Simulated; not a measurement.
Results of a calculation; reference values are marked as such.
Mt, 109 electrons, occupied as [Rn] 5f14 6d7 7s2 (a chosen configuration; the ground configuration is not known).

Level of theory: scalar-relativistic Kohn-Sham, LDA (Slater exchange, VWN5 correlation), spin-polarised, spherical densities, finite nucleus; open shells are filled with parallel spins first (spin-orbit coupling, left out, can overturn this in heavy ions); Fermi nuclear charge, rms radius 6.02 fm (estimated from 0.836 A^(1/3) + 0.57 fm); hard spherical wall at 4 bohr (a radial shooting solver on a logarithmic mesh with Libxc functionals).

Energy parts (eV):
part                       energy
total                 -1185555.41
kinetic                1532775.78
electron-nucleus      -3128506.69
Hartree                 427262.44
exchange-correlation    -17086.94

Orbitals (lengths in bohr, moments of r in powers of bohr; <r^-3> diverges for s and p1/2):
| orbital | occ. | eigenvalue (eV) | <1/r> | <r> | <r^-3> |
|---|---|---|---|---|---|
| 1s up | 1 | -178334.8 | 174.3 | 0.01034 | - |
| 1s down | 1 | -178334.8 | 174.3 | 0.01034 | - |
| 2s up | 1 | -35810.41 | 41.18 | 0.04338 | - |
| 2s down | 1 | -35810.33 | 41.18 | 0.04338 | - |
| 2p up | 3 | -27441.75 | 30.21 | 0.04307 | 101700 |
| 2p down | 3 | -27441.67 | 30.21 | 0.04307 | 101700 |
| 3s up | 1 | -9513.054 | 14.78 | 0.1129 | - |
| 3s down | 1 | -9513.013 | 14.78 | 0.1129 | - |
| 3p up | 3 | -7270.755 | 11.80 | 0.1217 | 26450 |
| 3p down | 3 | -7270.713 | 11.80 | 0.1217 | 26450 |
| 3d up | 5 | -5825.039 | 10.68 | 0.1120 | 2419 |
| 3d down | 5 | -5824.976 | 10.68 | 0.1120 | 2419 |
| 4s up | 1 | -2663.055 | 6.476 | 0.2411 | - |
| 4s down | 1 | -2662.981 | 6.476 | 0.2411 | - |
| 4p up | 3 | -1936.455 | 5.343 | 0.2685 | 7579 |
| 4p down | 3 | -1936.383 | 5.343 | 0.2685 | 7579 |
| 4d up | 5 | -1386.273 | 4.790 | 0.2772 | 651.1 |
| 4d down | 5 | -1386.192 | 4.790 | 0.2772 | 651.1 |
| 4f up | 7 | -863.2228 | 4.439 | 0.2640 | 152.6 |
| 4f down | 7 | -863.1456 | 4.439 | 0.2640 | 152.6 |
| 5s up | 1 | -661.9823 | 3.060 | 0.4783 | - |
| 5s down | 1 | -661.8238 | 3.060 | 0.4783 | - |
| 5p up | 3 | -421.4900 | 2.525 | 0.5508 | 2124 |
| 5p down | 3 | -421.3387 | 2.525 | 0.5508 | 2124 |
| 5d up | 5 | -223.9704 | 2.146 | 0.6253 | 158.7 |
| 5d down | 5 | -223.8003 | 2.147 | 0.6251 | 158.8 |
| 6s up | 1 | -105.7861 | 1.354 | 1.002 | - |
| 6s down | 1 | -105.0778 | 1.359 | 0.9990 | - |
| 6p up | 3 | -44.9349 | 1.031 | 1.270 | 380.5 |
| 6p down | 3 | -43.7226 | 1.036 | 1.265 | 385.8 |
| 5f up | 7 | -43.1778 | 1.675 | 0.7787 | 25.20 |
| 5f down | 7 | -42.8250 | 1.679 | 0.7760 | 25.33 |
| 7s up | 1 | -1.8982 | 0.5522 | 2.246 | - |
| 6d up | 5 | -0.6813 | 0.6879 | 1.821 | 14.87 |
| 7s down | 1 | -0.6200 | 0.5478 | 2.257 | - |
| 6d down | 2 | 0.8047 | 0.6867 | 1.827 | 14.88 |
| 7p up | 0 | 12.2762 | 0.5089 | 2.478 | 98.66 |
| 7p down | 0 | 13.2663 | 0.5052 | 2.488 | 96.46 |
| 6f up | 0 | 26.4276 | 0.4697 | 2.477 | 1.499 |
| 6f down | 0 | 27.5650 | 0.4648 | 2.492 | 1.424 |
| 7d up | 0 | 33.1665 | 0.5708 | 2.433 | 14.29 |
| 7d down | 0 | 34.0565 | 0.5727 | 2.431 | 14.44 |

The highest occupied level is 6d down at 0.805 eV. Summed over all electrons, <r^2> = 69.93 bohr^2, which gives a Langevin (diamagnetic) susceptibility term of -55.4 x 10^-6 cm^3/mol.

The calculation behind this took 0.43 s of wall time on one thread (processor not recorded).
